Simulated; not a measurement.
Reaction (ligand exchange at a Ge–C bond): `[GeH3][CH]1C=N1` + `[SiH3]N[SiH3]` → `[SiH3][N]([SiH3])[GeH3]` + `C1=NC1`

Program: an electronic-structure code. Geometries: PBE0-D4/def2-TZVP. ΔE: electronic, gas phase. CCSD(T)/CBS is the MP2 limit (def2-TZVPP, def2-QZVPP) plus CCSD(T) − MP2 in def2-TZVPP, frozen cores. This one scheme is used for every species. Functionals use def2-TZVPP. For Ge outer-core shells are correlated without core-valence functions, which leaves a few kJ/mol of doubt a bond. Scalar relativity is left out up to krypton.

| level | ΔE (kJ/mol) |
| --- | --- |
| BHLYP-D4 | -40.5 |
| r2SCAN0 | -32.8 |

**Question.** What does CCSD(T)/CBS give? (Best estimate.)

**Answer.** The calculation gave: -34.9 kJ/mol. The listed levels differ from it by -5.6, 2.1 kJ/mol.

Largest T1 diagnostic among the species: 0.012.

From PBE to PBE0 (25 % exact exchange), in def2-TZVPP and without D4, ΔE moves by −4.3 kJ/mol. The D4 term adds −8.3 kJ/mol with B3LYP and −4.6 kJ/mol with PBE0; it sums over pairs of atoms, weighted by their polarisabilities, and B3LYP, whose exchange is more repulsive, gets the larger term.

B3LYP here is the variant with VWN-RPA as its local correlation; programs differ in this.

CCSD(T)/CBS has its own doubt, a few kJ/mol and more with outer-core shells, so smaller differences from it don't rank the levels.

Wall-clock times of runs on species here (6 to 13 atoms): PBE0-D4/def2-TZVPP single point (4 runs), 1.1 to 5 s each; PBE0-D4/def2-TZVP vibrational analysis (4 runs), 30 s to 4 min each. They ran on 2 to 4 threads of Arm Neoverse V1 (where recorded). Some hosts were shared, so the times are rough. The program was a development build.
